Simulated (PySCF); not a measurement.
## Polonium: a sound run and one with changed settings

Sound run: Po⁺ [Xe] 4f14 5d10 6s2 6p3, Po²⁺ [Xe] 4f14 5d10 6s2 6p2. Calculation: PySCF 2.14, in cc-pVTZ-PP with ECP60MDF (5s4p3d1f, 39 functions); scalar relativity through the core potential. The sound run starts from symmetry-adapted Hartree-Fock orbitals and uses a fine grid where one is needed.

Changed run: 14 angular points. This setting is unsound on purpose.

```tsv
species	method	sound run (hartree)	changed run (hartree)	converged
Po⁺	UHF	-236.45750	-236.45750	yes
Po⁺	r2SCAN	-237.59574	-237.59574	yes
Po⁺	TPSS	-237.40904	-237.40904	yes
Po²⁺	UHF	-235.81531	-235.81531	yes
Po²⁺	r2SCAN	-236.93171	-236.93401	yes
Po²⁺	TPSS	-236.75421	-236.75540	yes
```

Ionisation energy of Po⁺:

```
method  sound run (eV)  changed run (eV)
   UHF          17.475            17.475
r2SCAN          18.069            18.007
  TPSS          17.819            17.786
```

A coarse angular grid integrates products of high-l functions wrongly, so density functionals can shift, and the SCF can exploit the error; Hartree-Fock and MP2 need no grid.

For comparison, NIST gives 19.3 ± 1.7 eV between the lowest levels.

Timing: 16 of the runs behind this (PySCF) took 0.01 to 1.5 s of wall time each (median 0.12 s), on one thread of Arm Neoverse V1. The hosts were shared, so the times are rough. Work shared with other runs, such as the integrals, isn't counted.
